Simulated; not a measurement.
Input:

Input:
```yaml
crystal:
  periodic: [false, false, false]
  atoms:
    - {symbol: Sn, position_ang: [-0.00150192, -0.01055833, 1.00959853]}
    - {symbol: Br, position_ang: [1.07054344, 1.79064646, -0.70090320]}
    - {symbol: Br, position_ang: [-1.06839784, -1.77556313, -0.74138041]}
basis:
  gaussian:
    orbitals: def2-SVPD
total_charge: -1
magnetization: {spin_polarized: true, initial_magnetization: 1}
correlation: {method: ccsd_t, electrons: outside_noble_gas}
output: {forces: true}
```

Problem. What final total energy does it print?

Solution. -5358.09551 Eh (CCSD(T)/def2-SVPD). The basis has 114 functions.
